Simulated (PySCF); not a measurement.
Vertical excitations of a molecule C₂H₅FO₂Si from PySCF 2.14.0 with TDDFT-PBE/def2-SVPD, as energy in eV (oscillator strength): 6.21 (0.005), 6.29 (0.023), 6.83 (0.060), 6.98 (0.016), 7.05 (0.043), 7.38 (0.001), 7.39 (0.048), 7.52 (0.000), 7.80 (0.001), 7.85 (0.041). Lowest triplet (TDA): 5.79 eV. Geometry: PBE0-D3(BJ)/def2-SVP. The values are those of a single conformer.

Q: Which structure fits?
A. O=C[Si@H](O)CF
B. FC1([SiH3])OCO1
C. O[C@@H]1CO[Si@@H]1F
D. C[Si@H](F)C(=O)O

A: B, FC1([SiH3])OCO1
